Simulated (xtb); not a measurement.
C₄H₁₁As, charge +1, doublet, geometry from GFN2-xTB (a state made from the parent by changing its charge; the spin is typed, not shown lowest); GFN2-xTB (xtb 6.7.1).

The xtb input:
```
$ xtb mol.xyz --gfn 2 --chrg 1 --uhf 1 --json

# file mol.xyz
16

C     -0.80984555     1.24450411     1.20870427
C     -0.90039950    -0.03396298     0.42999532
C     -0.88847495    -1.28716381     1.25161813
C     -1.87755039    -0.02436160    -0.70603324
As     1.07430019    -0.02712157    -0.55890041
H     -1.74251013     1.36912624     1.77017523
H     -0.71496318     2.12099298     0.56450648
H     -0.00385400     1.23021947     1.94539946
H     -0.81359940    -2.17832436     0.62641352
H     -1.82762908    -1.36585097     1.80581870
H     -0.07996495    -1.28614712     1.98501510
H     -1.79977806    -0.92831113    -1.31210083
H     -1.75402734     0.85399269    -1.34232098
H     -2.89544869     0.00568892    -0.30819521
H      1.10702891     1.39269227    -1.02032986
H      1.93046225     0.28683881     0.62362492
```

It wrote (shortened):

```
   ID    Z sym.   atoms
    1    6 C      1-4
    2   33 As     5
    3    1 H      6-16

           -------------------------------------------------
          |                Calculation Setup                |
           -------------------------------------------------

           -------------------------------------------------
          |                 G F N 2 - x T B                 |
           -------------------------------------------------

          ...................................................
          :                      SETUP                      :
          :.................................................:
          :  # basis functions                  37          :
          :  # atomic orbitals                  36          :
          :  # shells                           22          :
          :  # electrons                        31          :
          :  max. iterations                   250          :
          :  Hamiltonian                  GFN2-xTB          :
          :  restarted?                      false          :
          :  GBSA solvation                  false          :
          :  PC potential                    false          :
          :  electronic temp.          300.0000000     K    :
          :  accuracy                    1.0000000          :
          :  -> integral cutoff          0.2500000E+02      :
          :  -> integral neglect         0.1000000E-07      :
          :  -> SCF convergence          0.1000000E-05 Eh   :
          :  -> wf. convergence          0.1000000E-03 e    :
          :  Broyden damping             0.4000000          :
          :  net charge                          1          :
          :  unpaired electrons                  1          :
          ...................................................

 iter      E             dE          RMSdq      gap      omega  full diag
   1    -16.2206415 -0.162206E+02  0.386E+00    4.60       0.0  T
   2    -16.2454183 -0.247768E-01  0.340E+00    4.53       1.0  T
   3    -16.2691374 -0.237191E-01  0.164E+00    4.54       1.0  T
   4    -16.2700837 -0.946337E-03  0.589E-01    4.57       1.0  T
   5    -16.2701859 -0.102190E-03  0.277E-01    4.60       1.0  T
   6    -16.2705108 -0.324881E-03  0.103E-01    4.59       1.0  T
   7    -16.2705709 -0.600826E-04  0.274E-02    4.59       1.0  T
   8    -16.2705713 -0.375448E-06  0.181E-02    4.59       1.4  T
   9    -16.2705725 -0.122840E-05  0.409E-03    4.59       6.1  T
[...]
         :: total energy             -16.058890104682 Eh    ::
[...]

 Mol. C6AA /au·bohr⁶  :       2276.189895
 Mol. C8AA /au·bohr⁸  :      76845.478658
 Mol. α(0) /au        :         76.218993

Wiberg/Mayer (AO) data.
largest (>0.10) Wiberg bond orders for each atom

 ---------------------------------------------------------------------------
     #   Z sym  total        # sym  WBO       # sym  WBO       # sym  WBO
 ---------------------------------------------------------------------------
     1   6 C    3.983 --     2 C    1.048     7 H    0.949     8 H    0.948
                             6 H    0.893
     2   6 C    3.898 --     4 C    1.051     3 C    1.051     1 C    1.048
                             5 As   0.629
     3   6 C    3.984 --     2 C    1.051    11 H    0.953     9 H    0.951
                            10 H    0.914
     4   6 C    3.984 --     2 C    1.051    13 H    0.952    12 H    0.952
                            14 H    0.914
     5  33 As   2.996 --    16 H    0.964    15 H    0.964     2 C    0.629
     6   1 H    0.977 --     1 C    0.893
     7   1 H    0.990 --     1 C    0.949
     8   1 H    0.990 --     1 C    0.948
     9   1 H    0.989 --     3 C    0.951
    10   1 H    0.983 --     3 C    0.914
    11   1 H    0.991 --     3 C    0.953
    12   1 H    0.989 --     4 C    0.952
    13   1 H    0.991 --     4 C    0.952
    14   1 H    0.983 --     4 C    0.914
    15   1 H    0.996 --     5 As   0.964
    16   1 H    0.996 --     5 As   0.964
 ---------------------------------------------------------------------------

Topologies differ in total number of bonds
Writing topology from bond orders to xtbtopo.mol

molecular dipole:
                 x           y           z       tot (Debye)
 q only:       -0.866       0.187       0.562
   full:       -0.554       0.352       0.515       2.122
molecular quadrupole (traceless):
                xx          xy          yy          xz          yz          zz
 q only:        3.324       0.771      -2.034      -2.322      -0.214      -1.290
  q+dip:        4.483       1.207      -2.682      -2.991      -0.369      -1.801
   full:        4.935       0.808      -3.232      -3.539      -0.464      -1.703

           -------------------------------------------------
          | TOTAL ENERGY              -16.058890104682 Eh   |
          | GRADIENT NORM               0.000036357963 Eh/α |
          | HOMO-LUMO GAP               4.593551571369 eV   |
           -------------------------------------------------

normal termination of xtb
```
